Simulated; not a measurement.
Species: CH$_{4}$S$_{3}$, SMILES `CSSS` (C–S–S–S torsion 83°, S–S–S–H torsion -91°) (charge 0, multiplicity 1).

Problem. Give a relaxed geometry from B3LYP-D3(BJ)/def2-TZVP.

Solution. One answer among several that fit: the end point of this relaxation, one of several conformers (outside a Z-matrix the atoms follow the SMILES, hydrogens last).
Z-matrix (Å, degrees):
```
C
H 1 1.0878
H 1 1.0887 2 110.60
H 1 1.0907 2 109.66 3 120.40
S 1 1.8178 2 110.70 4 117.09
S 5 2.0504 1 102.74 2 56.83
S 6 2.0827 5 107.63 1 82.70
H 7 1.3474 6 98.07 5 -91.01
```
